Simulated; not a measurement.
Q: These are the eigenvalues of the occupied orbitals of an atom or ion with whole-number occupations (hartree). Method: Dirac Kohn-Sham, exchange-only PBE, spin-unpolarised, spherical densities, finite nucleus; Fermi nuclear charge, rms radius of each element as measured or else 0.836 A^(1/3) + 0.57 fm; computed with a radial shooting solver on a logarithmic mesh with Libxc functionals.

| orbital | eigenvalue |
|---|---|
| 1s1/2 | -4437.104 |
| 2s1/2 | -891.9040 |
| 2p1/2 | -863.8317 |
| 2p3/2 | -715.4022 |
| 3s1/2 | -279.9237 |
| 3p1/2 | -267.1231 |
| 3p3/2 | -232.3670 |
| 3d3/2 | -212.0739 |
| 3d5/2 | -205.0497 |
| 4s1/2 | -119.0835 |
| 4p1/2 | -113.3028 |
| 4p3/2 | -102.7142 |
| 4d3/2 | -93.62864 |
| 4d5/2 | -91.53428 |
| 4f5/2 | -80.45558 |

Which element is it, and in what charge state? The configuration may be excited. Open shells, if any, fill j = l - 1/2 first.

A: Z = 93, neptunium, charge +45: Np45+ in [Kr] 4d10 4f2. The list shows which subshells hold electrons but not how many an open one holds; the 1s level, -4437.1 hartree, gives Z - s = 94.2 by -(Z - s)^2/2, which with screening and relativity narrows Z to a few neighbours, and the depths of the outer levels then fix element, charge and occupations together.

Time and hardware: the calculation behind this took 0.1 s (wall time) on one thread (processor not recorded).
